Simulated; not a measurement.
trans-MoCpMe(CO)2(P(NMe2)3) (C₁₄H₂₆MoN₃O₂P). The state is a singlet with charge 0. Geometry r2SCAN-D4/def2-SVP, basis def2-TZVP.

```
run  HOMO (eV)  LUMO (eV)
  A      -4.64      -1.14
  B      -6.43       0.58
  C      -4.50      -1.29
  D      -5.49      -0.41
```

In the def2 sets Mo takes a core potential; there is no spin–orbit coupling. Single mean-field runs in def2-TZVP are fitted with def2-universal-jkfit.

Question: The runs used BHLYP, PBE, PBE0, r2SCAN. Estimate which is which.

Answer: A r2SCAN (0 % exact exchange); B BHLYP (50 % exact exchange); C PBE (0 % exact exchange); D PBE0 (25 % exact exchange). Exact exchange lowers occupied and raises empty levels; among semilocal functionals meta-GGAs tend to open the gap a little, and such runs are hard to tell apart. The gap grows from 3.21 eV (PBE) to 7.01 eV (BHLYP).

Run times: 4 timed runs behind this (inputs of 47 atoms) took 3.8 to 5.5 s of wall time each, on one NVIDIA H100 GPU, with 4 threads of AMD EPYC 7R13. The hosts and some GPUs were shared with other jobs. The program was a development build.
